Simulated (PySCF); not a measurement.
A series of related molecules

Method: PySCF, GIAO BHandHLYP/pcSseg-1 magnetisability, rotational g tensor and spin-rotation constants, non-relativistic, gas phase. Geometry: GFN2-xTB.

Each molecule in one low-energy conformer.

The calculation is non-relativistic, which matters for the atoms heavier than Zn. In some of these runs: for an ion the centre-of-mass motion in the field is neglected.

How does the isotropic susceptibility change along this series?
- C=C[C@@H]1C[P@+]1(P)[GaH3-] (phosphine turned into its GaH3 adduct)
- C=C[C@@H]1C[P@@H+]1P (P protonated)
- [BH3-][P@+]1(P)C[C@@H]1C=C (phosphine turned into its BH3 adduct)
- C=C[C@@H]1C[P@@+]1([AlH3-])P (phosphine turned into its AlH3 adduct)


```csv
molecule,"χ, cgs (10⁻⁶ cm³/mol)",magnetisability anisotropy (10⁻³⁰ J/T²)
C=C[C@@H]1C[P@+]1(P)[GaH3-],-112.8,295
C=C[C@@H]1C[P@@H+]1P,-82.7,257
[BH3-][P@+]1(P)C[C@@H]1C=C,-99.3,214
C=C[C@@H]1C[P@@+]1([AlH3-])P,-100.9,220
```
The isotropic susceptibility is lowest for C=C[C@@H]1C[P@+]1(P)[GaH3-] and highest for C=C[C@@H]1C[P@@H+]1P.

Timing: 4 timed runs behind this (inputs of 15 to 18 atoms) needed 21 to 67 s of wall time each, on one thread of various AMD EPYC and Arm Neoverse processors. The hosts were shared, so the times are rough.
